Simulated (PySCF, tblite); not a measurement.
Compound: C3H10GaNO.
Geometry (GFN2-xTB, Å), atoms numbered from 1 in this order:
```
atom  x, y, z in Å
C1     2.5262   -0.0160   -0.8819
C2     1.4284   -0.4201   -0.2582
C3     0.6633    0.3851    0.7162
O4    -0.1226   -0.4366    1.6243
Ga5   -1.1170    1.2027    0.1186
N6    -2.0915   -0.6118   -0.4899
H7     3.0159   -0.6207   -1.6258
H8     2.9595    0.9507   -0.6841
H9     1.0086   -1.3984   -0.4775
H10    1.3393    1.0297    1.2916
H11    0.4546   -0.8520    2.2742
H12   -2.0405    1.5884    1.2987
H13   -1.3107    1.9864   -1.2242
H14   -2.0051   -1.2423    0.3062
H15   -3.0793   -0.4940   -0.7061
H16   -1.6366   -1.0421   -1.2935
```

Jobs on this species (16 atoms, 74 electrons) with PySCF (density fitting) and tblite. Hardware of each: Arm Neoverse V1, one thread, no GPU (shared host). The host was shared with other jobs, so the times are rough.

```tsv
level and settings	work	basis functions	SCF cycles	wall time
wB97X-D/def2-SVPD	8 singlets by full TDDFT, 3 Tamm–Dancoff triplets, polarisability, density and orbital grids written	221	?	?
GFN2-xTB	L-BFGS relaxation	–	–	–
PBE0/pcSseg-1	shieldings, charges and field gradients, density and orbital grids written	176	?	?
B3LYP/pcJ-1	spin–spin couplings from 14 perturbed nuclei, spin–dipole term for 1 of them	276	12	2.0 min
```

Problem. Fill in the missing figures.

Solution. 
- wB97X-D/def2-SVPD; 8 singlets by full TDDFT, 3 Tamm–Dancoff triplets, polarisability, density and orbital grids written: 78 s, 12 SCF cycles
- PBE0/pcSseg-1; shieldings, charges and field gradients, density and orbital grids written: 40 s, 12 SCF cycles
